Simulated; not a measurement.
A set of 12 reactions (isomerisation), with CCSD(T)/CBS values in kJ/mol:

| reaction | ΔE |
| --- | --- |
| `CBOC=[Se]` → `OB1CC[Se]1` | -152.8 |
| `N/C=N/BF` → `NC1(F)BN1` | 270.5 |
| `[SiH3]C=C([SiH3])[SiH3]` → `C=C([SiH3])[SiH2][SiH3]` | -15.1 |
| `C/C(N)=C\[SiH3]` → `C=NC[SiH2]C` | 16.2 |
| `C1N[SiH2][SiH2]1` → `[SiH3]C1N[SiH2]1` | 77.0 |
| `CNB(S)C=O` → `C=C(N)SBO` | -21.9 |
| `C=C1C=CC=C1` → `C12C3C1C1C2C31` | 344.9 |
| `O=C1N[SiH2]1` → `N=C1O[SiH2]1` | 10.7 |
| `C#CC(=O)S` → `C#CSC=O` | 20.4 |
| `O[SiH2]C#C[SiH3]` → `O[SiH]1C=C1[SiH3]` | 43.1 |
| `[CH3][GeH]1[CH]=[C]1O` → `C#C[CH](O)[GeH3]` | 37.9 |
| `Oc1ccsc1` → `C=CSC#CO` | 266.1 |

Gas-phase electronic energies from the program, PBE0-D4/def2-TZVP geometries. CBS: MP2 limit from def2 TZ/QZ plus the TZ coupled-cluster correction, frozen cores. Double bonds are as drawn, so ΔE can hold a change between cis and trans. DFT in def2-TZVPP. B3LYP here is the variant with VWN-RPA as its local correlation; programs differ in this. For Ge, Se outer-core shells are correlated without core-valence functions, which leaves a few kJ/mol of doubt a bond. Scalar relativity is left out up to krypton. One conformer a species, not always the lowest.

Problem. Give the mean, mean absolute and largest difference (level minus CCSD(T)/CBS, kJ/mol) for: PBE-D4, r2SCAN-D4, ωB97M-V, PBE, r2SCAN, PBE0, B3LYP, MP2/def2-TZVPP, SCS-MP2/def2-TZVPP, CCSD/def2-TZVPP, MP2/def2-QZVPP, SCS-MP2/def2-QZVPP, HF/CBS(def2), CCSD/CBS(def2). (An estimate is asked.)

Solution. The calculation gave: 
```csv
level,mean,mean absolute,largest
PBE-D4,-1.8,9.6,-24.5
r2SCAN-D4,2.1,6.2,-16.3
ωB97M-V,-2.7,5.1,-25.6
PBE,-2.0,9.9,-23.0
r2SCAN,2.1,6.1,-15.6
PBE0,-2.4,12.7,-36.6
B3LYP,5.0,10.0,32.1
MP2/def2-TZVPP,0.3,6.5,16.6
SCS-MP2/def2-TZVPP,0.7,5.6,13.8
CCSD/def2-TZVPP,-0.4,4.5,-8.7
MP2/def2-QZVPP,0.1,6.6,18.6
SCS-MP2/def2-QZVPP,0.5,4.5,12.3
HF/CBS(def2),8.8,18.4,42.3
CCSD/CBS(def2),-0.8,2.5,-5.8
```

The largest T1 diagnostic in the set is 0.018, for `O=C1N[SiH2]1` (customary mark 0.02).

CCSD(T)/CBS is a level of theory with its own doubt, and the functionals carry their triple-zeta basis error, so these figures describe this set and don't rank the functionals.

Wall times of runs on species here (7 to 15 atoms): PBE-D4/def2-TZVPP single point (24 runs), 1.6 to 4.6 s each on 2 to 4 threads, plus one NVIDIA H100 GPU for 2 of the runs; B97M-V/def2-TZVPP single point (14 runs), 4.5 to 12 s each on 2 to 4 threads; MP2/def2-QZVPP single point (24 runs), 5.5 to 37 s each on 2 to 4 threads, plus one NVIDIA H100 GPU for 2 of the runs; PBE0-D4/def2-TZVP vibrational analysis (14 runs), 60 s to 4.8 min each on 2 to 4 threads. They ran on various AMD EPYC, Arm Neoverse and Intel Xeon processors (where recorded). Some hosts and some GPUs were shared, so the times are rough. The program was a development build.
